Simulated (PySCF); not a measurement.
## NQR parameters of cis-RuMe2(CO)4, C$_{6}$H$_{6}$O$_{4}$Ru

Geometry (Å), atoms numbered from 1 in this order:
```xyz
17

Ru   -0.4068    0.0043   -0.4084
C    -0.3475   -0.0274    1.7818
H    -1.2282   -0.5270    2.2104
H    -0.3084    0.9890    2.1985
H     0.5552   -0.5596    2.1118
C    -0.2481   -0.0008   -2.3398
O    -0.1156   -0.0075   -3.4720
C     1.7815    0.0081   -0.3075
H     2.2284    0.5996   -1.1194
H     2.1910   -1.0095   -0.3785
H     2.0977    0.4344    0.6544
C    -2.3416    0.0353   -0.2971
O    -3.4768    0.0604   -0.1971
C    -0.1665    1.9061   -0.1978
O     0.0365    3.0091   -0.0085
C    -0.2262   -1.9044   -0.1845
O    -0.0532   -3.0108    0.0140
```

Method: field gradients with picture change at PBE0/pcSseg-1 (x2c-TZVPall-2c with s functions decontracted on Ru), spin–orbit X2C-1e with SNSO screening, gas phase, Gaussian nuclear model, PBE0-D3(BJ)/def2-SVP geometry; PySCF 2.14 with density-fitted X2C routines.

Quadrupole moments (barn): 17O -0.02558.

(1) Give Vzz, the asymmetry η and eQq/h.

(2) What do the heavy atoms' gradients become without picture change?

Results:

(1) 
```json
{"nucleus": "17O", "atoms": "O7/O13", "Vzz (au)": "-0.274", "η": "0.33", "eQq/h (MHz)": "1.65"}
{"nucleus": "17O", "atoms": "O15/O17", "Vzz (au)": "-0.276", "η": "0.12", "eQq/h (MHz)": "1.66"}
```

(2) 
```json
{"atoms": "Ru1", "with picture change": "0.746", "without": "0.720"}
```

Vzz in au. Without picture change the untransformed operator acts on decoupled orbitals, whose amplitude near the nucleus is too large, though p and d parts of opposite sign can make the total fall.

The PySCF run behind this (17 atoms in its input) needed 12 min on one thread of Arm Neoverse V1, with a peak memory of 2.2 GiB. The host was shared, so the time is rough.
